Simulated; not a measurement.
A set of 12 reactions (carbene extrusion), with CCSD(T)/CBS values in kJ/mol:

```csv
reaction,ΔE
`N=C(Br)CF` → `[CH]F` + `N=CBr`,389.8
`CCCc1ccccc1` → `[CH2]` (triplet) + `CCc1ccccc1`,437.2
`C=N[SiH2]CF` → `C=N[SiH2]F` + `[CH2]` (triplet),214.4
`[F][GeH2][CH2][GaH2]` → `[CH2]` (triplet) + `[F][GeH2][GaH2]`,472.7
`FC(=[Se])CS` → `[CH2]` (triplet) + `FC(S)=[Se]`,432.4
`CCCCC(C)O` → `[CH2]` (triplet) + `CCCC(C)O`,435.2
`C[C@@H]1CCC[C@@H](O)C1` → `[CH2]` (triplet) + `OC1CCCCC1`,439.9
`C=[CH][Ga]([CH3])[F]` → `C=[CH][GaH][F]` + `[CH2]` (triplet),480.1
`[CH3][Ge]([F])([Cl])[C]#N` → `[CH2]` (triplet) + `N#[C][GeH]([F])[Cl]`,492.7
`C[S][Ga]([OH])[F]` → `[CH2]` (triplet) + `[OH][Ga]([F])[SH]`,419.8
`BC(F)CO` → `[CH]F` + `BCO`,384.2
`C/C(I)=C\F` → `F/C=C\I` + `[CH2]` (triplet),451.6
```

Isolated molecules relaxed with PBE0-D4/def2-TZVP; ΔE leaves out vibrations. CCSD(T)/CBS adds triple-zeta CCSD(T) − MP2 to the extrapolated MP2 energy (def2 sets, frozen cores). This one scheme is used for every species. Double bonds are as drawn, so ΔE can hold a change between cis and trans. Functionals use def2-TZVPP. B3LYP here is the variant with VWN-RPA as its local correlation; programs differ in this. Triplets are unrestricted, without spin–orbit coupling. Elements past krypton have def2 core potentials. For Br, Ga, Ge, I, Se outer-core shells are correlated without core-valence functions, which leaves a few kJ/mol of doubt a bond. Scalar relativity is left out up to krypton. Each species was taken in one conformer, which may not be the lowest. Close contacts that the SMILES don't draw, and that count in the energies: Ga···F 2.25 Å in `[F][GeH2][CH2][GaH2]`; O···B 1.75 Å in `BC(F)CO`; O···B 1.68 Å in `BCO`.

(1) Give the mean, mean absolute and largest difference (level minus CCSD(T)/CBS, kJ/mol) for: B3LYP-D4, ωB97X-V, ωB97M-V, r2SCAN, PBE0, HF/def2-TZVPP, MP2/def2-TZVPP, CCSD/def2-TZVPP, CCSD(T)/def2-TZVPP, HF/def2-QZVPP, MP2/def2-QZVPP, SCS-MP2/def2-QZVPP, HF/CBS(def2), MP2/CBS(def2). (Best estimate.)

The largest T1 diagnostic in the set is 0.018, for `[CH]F` (customary mark 0.02).

CCSD(T)/CBS is a level of theory with its own doubt, and the functionals carry their triple-zeta basis error, so these figures describe this set and don't rank the functionals.

Answers

(1) The program gave:
```csv
level,mean,mean absolute,largest
B3LYP-D4,-8.8,9.3,-25.3
ωB97X-V,8.6,8.6,20.9
ωB97M-V,0.8,2.2,10.2
r2SCAN,-19.0,25.7,-36.5
PBE0,-6.1,13.2,-24.2
HF/def2-TZVPP,-135.3,135.3,-169.1
MP2/def2-TZVPP,5.3,6.6,24.0
CCSD/def2-TZVPP,-20.9,20.9,-26.8
CCSD(T)/def2-TZVPP,-10.4,10.4,-14.7
HF/def2-QZVPP,-135.9,135.9,-170.9
MP2/def2-QZVPP,11.1,11.4,26.8
SCS-MP2/def2-QZVPP,8.3,8.3,10.8
HF/CBS(def2),-136.0,136.0,-171.2
MP2/CBS(def2),15.7,15.7,29.6
```

Wall-clock times of runs on species here (3 to 22 atoms): PBE0-D4/def2-TZVPP single point (26 runs), 0.5 to 11 s each on 2 to 4 threads, plus one NVIDIA H100 GPU for 6 of the runs; B97M-V/def2-TZVPP single point (23 runs), 1.1 to 18 s each on 2 to 4 threads, plus one NVIDIA H100 GPU for 5 of the runs; MP2/def2-QZVPP single point (22 runs), 4.9 to 33 s each on 2 to 4 threads, plus one NVIDIA H100 GPU for 6 of the runs; PBE0-D4/def2-TZVP vibrational analysis (18 runs), 1.9 s to 3.5 min each on 2 to 4 threads. They ran on various AMD EPYC, Arm Neoverse and Intel Xeon processors (where recorded). Some hosts and some GPUs were shared with other jobs. The program was a development build.
